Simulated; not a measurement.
Energy difference R1 → P1 + P2, each structure at its B3LYP-D3(BJ)/def2-SVP stationary point, reached from a drawn start (curvature not checked).
R1, Cl3Y (SMILES [Cl][Y]([Cl])[Cl]) (charge 0, multiplicity 1):
```xyz
4

Y      0.0000     0.0000    -0.0024
Cl     2.4481    -0.0098    -0.0081
Cl    -1.2156     2.1250    -0.0011
Cl    -1.2325    -2.1153     0.0117
```
P1, Cl2Y (SMILES [Cl][Y][Cl]) (charge 0, multiplicity 2, Z-matrix in Å and degrees):
```
Y
Cl 1 2.4357
Cl 1 2.4357 2 128.09
```
P2: Cl atom, charge 0, multiplicity 2.

P less R. No zero-point or thermal terms; singlets are restricted closed shells; open shells are unrestricted; no spin–orbit coupling. The spin states of the d-block species are the ones drawn and need not be the lowest.

Frozen-core correlation throughout.

The values were computed with an electronic-structure code. No computed number here is a measurement. Elements past Kr take the def2 small-core potentials, without spin–orbit coupling.

PBE/def2-TZVPP gives 121.87 kcal/mol for the reaction energy.

Task: Predict the shift from PBE, with its sign, for: r2SCAN/def2-TZVPP, B3LYP/def2-TZVPP, wB97M-V/def2-TZVPP, MP2/def2-QZVPP, CCSD(T)/def2-QZVPP.

Result: r2SCAN/def2-TZVPP 2.03; B3LYP/def2-TZVPP -3.68; wB97M-V/def2-TZVPP 3.29; MP2/def2-QZVPP 6.96; CCSD(T)/def2-QZVPP 3.05 kcal/mol. 4 of 5 lie above PBE; the widest gap is to MP2/def2-QZVPP.
